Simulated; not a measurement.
Calculated with an electronic-structure code (gas phase, PBE0-D4/def2-TZVP geometries, no zero-point term in ΔE). CCSD(T)/CBS is the MP2 limit (def2-TZVPP, def2-QZVPP) plus CCSD(T) − MP2 in def2-TZVPP, frozen cores. This one scheme is used for every species. DFT in def2-TZVPP. Elements past krypton have def2 core potentials. For Sn outer-core shells are correlated without core-valence functions, which leaves a few kJ/mol of doubt a bond. Each species was taken in one conformer, which may not be the lowest.

Reaction (cleavage of the Sn–Al bond): `[CH3][SnH]([OH])[AlH2]` + NH₃ → `[CH3][SnH]([NH2])[OH]` + `[AlH3]`

```tsv
level	ΔE (eV)
ωB97X-V	0.32
CCSD/def2-TZVPP	0.34
```

Task: What does CCSD(T)/CBS give? (Best estimate.)

Result: Computed: +0.35 eV. The listed levels differ from it by -0.03, -0.01 eV.

Largest T1 diagnostic among the species: 0.013.

In def2-TZVPP, CCSD(T) changes the Hartree–Fock value by +0.06 eV (the triples alone add −0.00 eV) and MP2 changes it by +0.04 eV.

CCSD(T)/CBS has its own doubt, a few kJ/mol and more with outer-core shells, so smaller differences from it don't rank the levels.

Wall times of runs on species here (4 to 11 atoms): PBE0-D4/def2-TZVPP single point (4 runs), 0.35 to 3.4 s each; CCSD(T)/def2-TZVPP single point (4 runs), 0.85 s to 3.7 min each. They ran on 2 to 4 threads of various AMD EPYC and Arm Neoverse processors (where recorded). Some hosts were shared, so the times are rough. The program was a development build.
